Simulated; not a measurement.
The structure below was handed to an optimiser as a first guess. C2H4GaN, drawn as [CH3][Ga@SP1]1[CH]=[N]1.

```xyz
8

C     -1.3840     0.1393     0.8585
N      1.1152    -0.1511    -1.9558
C      1.9975    -0.1852    -1.0313
Ga    -0.0185    -0.1963    -0.5380
H     -1.2790     1.2040     1.1445
H     -1.0799    -0.4816     1.7117
H     -2.3260    -0.1250     0.3716
H      2.9746    -0.2041    -0.5613
```
Charge 0, spin multiplicity 1.

Question: Where does a relaxation with PBE/def2-TZVP, restricted take it?

Answer: After 28 energy evaluations the energy has fallen by 1.99 eV and it rearranges. Against the intended bonding: No longer counted as bonds: N2–Ga4 (1.82 → 2.53 Å). The end point (Cs): minimum.

Final geometry:
```xyz
8

C     -1.2432     0.2205     0.7674
N      0.7719    -0.9151    -1.3575
C      1.7639    -0.3069    -1.0824
Ga     0.7014     0.7487     0.5512
H     -1.6833     0.7976     1.5918
H     -1.3244    -0.8532     0.9886
H     -1.7998     0.4219    -0.1587
H      2.8135    -0.1136    -1.3006
```

Another start of this set ends 0.047 eV lower at this level (bonds 1 C–C, 2 C–Ga, 2 C–H, 1 C–N, 1 Ga–H, 1 Ga–N, 1 H–N; C1). Bonds are judged by distance (1.2 times the sum of covalent radii, 1.32 for bridging hydrogen, 1.5 where pieces are held stiffly; atoms across a flat four-ring of two O, N, S or halogen bridges, and doubly bridged s-block atoms, are not joined).
